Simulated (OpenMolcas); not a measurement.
**Ions of charge +3 along the 3d row with 6 cyanide (C-bound) ligands in octahedral coordination**

```
Program             : OpenMolcas
Method              : CASSCF
Spin-orbit coupling : state interaction with AMFI integrals over the reference wave functions
```

The d shell is active. Anionic complexes are neutralised by point charges behind the ligands. Distances were set from a Shannon-type radius of the metal (high-spin where two are listed, low-spin for CN, NH3 and NCH) plus a fixed donor radius (CN 1.38 Å). Ligand basis ANO-RCC-VDZP, DKH2 Hamiltonian. States (labels of O, the rotations of Oh). Energies in cm-1 above the lowest state or level, χT in cm3 K/mol; under a threefold ground state the first gap can be a small split of the lowest multiplet, not the spin-orbit step; 10Dq and B are least-squares fits to the states below 45000 cm-1, weighted by degeneracy, with a free offset, and given where the rms deviation is under 5 % of |10Dq| (or 100 cm-1) and under 700 cm-1. Spin-only χT is S(S+1) / 2 for the spin of the ground state.

| Ion | Shell | R (Å) | Metal basis | Outer charge (e at Å behind ligand) | Ground state | First state of that spin | 10Dq | B (rms of fit) | First gap with spin-orbit (degeneracies) | χT at 300 K | First state of another spin | Spin-only χT |
| --- | --- | --- | --- | --- | --- | --- | --- | --- | --- | --- | --- | --- |
| Ti3+ | 3d1 | 2.05 | ANO-RCC-VDZP | 0.5 at 2.6 | 2T2 | 2E 32427 | 32427 |  | 166.6 (4, 2) | 0.479 |  | 0.375 |
| V3+ | 3d2 | 2.02 | ANO-RCC-VTZP | 0.5 at 3.2 | 3T1 | 3T2 28103 | 29493 | 861 (178) | 1.6 (2, 3) | 0.951 | 1T2 11727 | 1.000 |
| Cr3+ | 3d3 | 1.99 | ANO-RCC-VDZP | 0.5 at 3.2 | 4A2 | 4T2 29569 | 29360 | 936 (62) | 18091 (4, 4) | 1.859 | 2E 18098 | 1.875 |
| Mn3+ | 3d4 | 1.96 | ANO-RCC-VDZP | 0.5 at 3.2 | 3T1 | 3E 23697 |  |  | 170.7 (1, 3) | 1.626 | 5E 4103 | 1.000 |
| Co3+ | 3d6 | 1.92 | ANO-RCC-VDZP | 0.5 at 2.6 | 1A1 | 1T1 19614 |  |  | 10710 (1, 3) | 0.034 | 3T1 10917 | 0.000 |
| Ni3+ | 3d7 | 1.94 | ANO-RCC-VTZP | 0.5 at 3.2 | 2E | 17278 |  |  | 325.0 (4, 2) | 1.031 | 4T1 549.8 | 0.375 |
| Cu3+ | 3d8 | 1.92 | ANO-RCC-VTZP | 0.5 at 3.2 | 3A2 | 3T2 21970 | 22738 | 1088 (285) | 14693 (3, 2) | 1.123 | 1E 14783 | 1.000 |

The rows also differ in their metal basis and outer charges, so part of each step comes from that.

Among the 4 ions with a close fit, |10Dq| is smallest for Cu3+ (22738 cm-1) and largest for Ti3+ (32427 cm-1). The error differs from ion to ion, so this order need not be the real one.

B goes from 861 cm-1 (V3+) to 1088 cm-1 (Cu3+).

Below the highest spin of the shell: Mn3+, Co3+, Ni3+. χT departs most from the spin-only value for Ni3+, by +0.656 cm3 K/mol.

Ligand-to-metal charge-transfer states are missing. No π* orbital is active, which lowers the field, and the bond length is a model value, so 10Dq can be off either way by tens of per cent, and charge-transfer states below the high d-d states are missing. An orbital triplet at a regular site is open to Jahn-Teller coupling, which can distort the site and quench the lowest spin-orbit gaps and is left out (holds for Ti3+; V3+; Mn3+). The least metal-like active orbital is 82 % on the metal (Löwdin) and no ligand orbital is active, so the numbers are rough (holds for Ti3+). Without dynamic correlation the repulsion within the d shell is too large (B by tens of per cent), so at a given field states of lower spin stand too high (holds for V3+; Cr3+; Mn3+; Co3+; Ni3+; Cu3+). The least metal-like active orbital is 84 % on the metal (Löwdin) and no ligand orbital is active, so the numbers are rough (holds for V3+). With cyanide B can be far above the real value (holds for V3+; Cr3+; Mn3+; Co3+; Ni3+; Cu3+). With no ligand orbital active B as a rule stays too high, so bands that hang on it stand too high and its fall with covalency is understated (holds for V3+; Cr3+; Mn3+; Co3+; Ni3+; Cu3+). The least metal-like active orbital is 81 % on the metal (Löwdin) and no ligand orbital is active, so the numbers are rough (holds for Cr3+). The least metal-like active orbital is 79 % on the metal (Löwdin) and no ligand orbital is active, so the numbers are rough (holds for Mn3+). The least metal-like active orbital is 73 % on the metal (Löwdin) and no ligand orbital is active, so the numbers are rough (holds for Co3+). An orbital doublet at a regular site is open to a Jahn-Teller distortion, which this geometry leaves out (holds for Ni3+). The least metal-like active orbital is 78 % on the metal (Löwdin) and no ligand orbital is active, so the numbers are rough (holds for Ni3+). The least metal-like active orbital is 77 % on the metal (Löwdin) and no ligand orbital is active, so the numbers are rough (holds for Cu3+). No measured value stands beside these numbers; the geometry was imposed, not optimised, and the real ion may take another.

Timing: 7 timed runs behind this (inputs of 13 atoms) took 26 to 95 s of wall time each (median 80 s), on one thread of Arm Neoverse V1 or Arm Neoverse V2. Launch command: `OMP_NUM_THREADS=1 MOLCAS_MEM=2457 MOLCAS_PROJECT=a pymolcas a.inp > a.log`. The hosts were shared, so the times are rough.
